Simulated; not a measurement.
Candidate structures and what became of them. Ge3H7, drawn as [GeH2][GeH2][GeH3]. Multiplicity 2 throughout.

Start A:

```xyz
10

Ge     1.7684     1.6588     0.2720
Ge    -0.2845     0.4673    -0.4299
Ge    -0.9594    -1.5220     0.7240
H      2.8464     0.9554    -0.6217
H      1.7062     2.9554    -0.6136
H     -1.4753     1.4325    -0.4730
H     -0.1861     0.1087    -1.9121
H     -0.0391    -1.9172     1.8442
H     -1.0592    -2.7341    -0.1558
H     -2.3174    -1.4050     1.3659
```
Charge 0, spin multiplicity 2.

Calculation: PBE0/def2-TZVP, unrestricted.

```
                                                             start                                                                                                               first stationary point  final structure  point group; torsions Ge1-Ge2-Ge3-H8, H4-Ge1-Ge2-Ge3 (°)  ΔE (kcal/mol)
-  ---------------------------------------------------------------  -----------------------------------------------------------------------------------------------------------------------------------  ---------------  --------------------------------------------------------  -------------
A    torsions set: Ge1-Ge2-Ge3-H8 = 0 deg, H4-Ge1-Ge2-Ge3 = 90 deg                                                                                                                              minimum       same bonds                                               C1; -59, 56            0.0
B   torsions set: Ge1-Ge2-Ge3-H8 = 0 deg, H4-Ge1-Ge2-Ge3 = 120 deg                                                                                                                              minimum       same bonds                                               C1; -60, 54            0.0
C  torsions set: Ge1-Ge2-Ge3-H8 = 180 deg, H4-Ge1-Ge2-Ge3 = 60 deg                                                                                                                              minimum       same bonds                                              C1; -180, 55            0.0
D   torsions set: Ge1-Ge2-Ge3-H8 = 90 deg, H4-Ge1-Ge2-Ge3 = 90 deg                                                                                                                              minimum       same bonds                                                C1; 60, 55            0.0
E  torsions set: Ge1-Ge2-Ge3-H8 = 120 deg, H4-Ge1-Ge2-Ge3 = 90 deg  first-order saddle (C1; mode on H; against the end: another conformation, Ge–Ge–Ge–H torsions 1/50/119/121/176° against 55/60/180°)       same bonds                                                C1; 60, 55            0.0
```

A symmetric start tends to keep its symmetry and may stop on a saddle point; such points were followed down their imaginary modes. ΔE is the electronic energy of the final structure above the lowest one found. Bonds are judged by distance (1.2 times the sum of covalent radii, 1.32 for bridging hydrogen, 1.5 where pieces are held stiffly; atoms across a flat four-ring of two O, N, S or halogen bridges, and doubly bridged s-block atoms, are not joined). A few starts can't show that the lowest structure is among them.
